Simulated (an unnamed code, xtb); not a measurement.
One start relaxed at several levels (xtb for GFN2-xTB, else the unnamed code in def2-TZVP with def2 ECPs; correlated levels with the program's default frozen cores; the unnamed code runs restricted): [InHF]+, start shape: bent 120.

```xyz
3

In    -0.2061    -0.3698    -0.5039
H     -0.0077     1.3886    -0.9414
F      0.2138    -1.0188     1.4452
```
Charge +1, spin multiplicity 1.

Bonds are judged by distance (1.2 times the sum of covalent radii, 1.32 for bridging hydrogen, 1.5 where pieces are held stiffly; atoms across a flat four-ring of two O, N, S or halogen bridges, and doubly bridged s-block atoms, are not joined).

```csv
level,first stationary point,lowering from it (kcal/mol),final structure,point group,F–In bonds (Å),In–H bonds (Å),lowest mode (cm⁻¹),"rough cost (core-s, shared machine)"
GFN2-xTB,minimum,0.0,"same bonds, linear",C∞v,1.966,1.760,318,-
HF,minimum,0.0,"same bonds, linear",C∞v,1.841,1.649,455,40
MP2,minimum,0.0,"same bonds, linear",C∞v,1.852,1.632,470,70
CCSD(T),minimum,0.0,"same bonds, linear",C∞v,1.856,1.647,449,800
```

CCSD(T): Frozen orbitals beyond the core potentials: 5.
